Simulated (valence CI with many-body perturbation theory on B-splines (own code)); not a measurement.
Values are calculated unless marked as measured or tabulated.
**Hyperfine factors and g values of Lv LXXXV**

Level of theory: configuration interaction combined with many-body perturbation theory (CI+MBPT): four valence electrons over a frozen Dirac-Fock core [Ar] 3d10, a basis of 11 s, 11 p, 10 d, 8 f, 5 g, 2 h functions for each j, with the one-electron correlation potential Σ1, the two-electron term Σ2, the three-electron term Σ3, Breit, model QED; selected CI, second order for the rest, scaled by the run's own slope (own B-spline code, finite nucleus).

No measured spectrum was set against this ion. As an estimate, large intervals hold to a few tenths of a per cent, small ones and those within an open d or f shell to about a per cent. Among the levels kept, up to 450 cm⁻¹ of a level comes from second order outside the variational space, and about a tenth of that is noise between levels of different J, which matters for small intervals. The list stops below the first excitations out of the core. The start configuration was taken from a lighter ion of the sequence.

A/g_I is the dipole constant over the nuclear g factor μ/I (μ in nuclear magnetons, uniformly magnetised nucleus), B/Q the quadrupole constant per barn. Both hold the static response of the core; the bare values leave it out. Large factors of s and p1/2 electrons are usually good to 5 to 10 %; those of open d and f shells near neutrality can be off by tens of per cent, and small factors of p3/2, d and f electrons come from cancelling terms and can be off by a factor of two or in sign, in half-filled shells by more. B is blank for J = 1/2, where it vanishes, and for nearly pure S terms. Energies count from the lowest level. Levels with J = 0 are left out.

Levels are named by their leading jj configuration (3d3/2^4 stands for four electrons in 3d with j = 3/2), which in mixed levels can hold well under half, so a name can repeat and another be missing. Letters in brackets count levels of one name in rising energy.

```tsv
Level	E (Ry)	g	A/g_I (MHz)	A/g_I bare	B/Q (MHz/b)	B/Q bare
(4s^2 4p1/2 4p3/2) J=1	86.46	1.487	-2900000	-2840000	431000	422000
(4s^2 4p1/2 4p3/2) J=2	86.96	1.151	3580000	3500000	836000	818000
(4s 4p1/2^2 4p3/2) J=2	102.59	1.491	7310000	7130000	841000	823000
(4s 4p1/2^2 4p3/2) J=1	104.43	1.124	-6470000	-6330000	452000	443000
(4s^2 4p1/2 4d3/2) J=2	109.29	0.748	3470000	3400000	182000	179000
(4s^2 4p1/2 4d3/2) J=1	112.00	0.836	-3260000	-3180000	91900	90700
(4s^2 4p1/2 4d5/2) J=2	125.60	1.277	-2100000	-2050000	115000	112000
(4s 4p1/2^2 4d3/2) J=1	125.60	0.473	-6850000	-6690000	83000	82000
(4s^2 4p1/2 4d5/2) J=3	125.80	1.096	2270000	2220000	129000	125000
(4s 4p1/2^2 4d3/2) J=2	126.20	1.095	7190000	7020000	164000	162000
(4s 4p1/2^2 4d5/2) J=3	141.57	1.322	4720000	4610000	127000	123000
(4s 4p1/2^2 4d5/2) J=2	142.67	1.041	-4610000	-4490000	104000	101000
(4s^2 4p1/2 4f5/2) J=3	149.34	0.809	2250000	2200000	48800	42900
(4s^2 4p1/2 4f5/2) J=2	150.34	0.875	-2180000	-2120000	27300	22900
(4s^2 4p1/2 4f7/2) J=3	154.78	1.191	-1570000	-1540000	37200	28100
(4s^2 4p1/2 4f7/2) J=4	154.86	1.069	1680000	1650000	34700	24600
(4s 4p1/2^2 4f5/2) J=2	165.71	0.647	-4680000	-4560000	19600	15300
(4s 4p1/2^2 4f5/2) J=3	165.97	1.042	4710000	4600000	26900	21500
(4s 4p1/2^2 4f7/2) J=4	170.87	1.240	3560000	3480000	19400	9590
(4s 4p1/2^2 4f7/2) J=3	171.45	1.013	-3470000	-3390000	17900	9150
(4s^2 4p3/2^2) J=2	173.95	1.316	346000	332000	29300	28700
(4s 4p1/2 4p3/2^2) J=2 [a]	188.23	1.545	3780000	3680000	82600	80900
(4s 4p1/2 4p3/2^2) J=3	189.56	1.314	7110000	6940000	12400	12300
(4s 4p1/2 4p3/2^2) J=1 [a]	191.42	1.303	4700000	4580000	-581000	-569000
(4s 4p1/2 4p3/2^2) J=2 [b]	191.46	1.084	463000	446000	-42700	-42000
(4s 4p1/2 4p3/2^2) J=1 [b]	191.69	1.321	6110000	5960000	503000	492000
(4s^2 4p3/2 4d3/2) J=2	198.02	1.047	156000	152000	-16500	-16200
(4s^2 4p3/2 4d3/2) J=3	198.21	1.061	312000	304000	1010000	989000
(4s^2 4p3/2 4d3/2) J=1	198.33	1.074	356000	347000	-411000	-403000
(4p1/2^2 4p3/2^2) J=2	207.52	1.302	555000	531000	30300	29700
(4s 4p1/2 4p3/2 4d3/2) J=1 [a]	210.74	1.087	2300000	2250000	-395000	-387000
(4s 4p1/2 4p3/2 4d3/2) J=2 [a]	210.81	1.054	1950000	1900000	-113000	-111000
(4s 4p1/2 4p3/2 4d3/2) J=3 [a]	211.22	1.102	4060000	3960000	399000	391000
(4s^2 4p3/2 4d5/2) J=4	211.53	1.235	168000	164000	1020000	995000
```

The run behind this took 2.3 min (wall time) on one thread of AMD EPYC 7R43 (Zen 3). The host was shared with other jobs, which can slow a run.
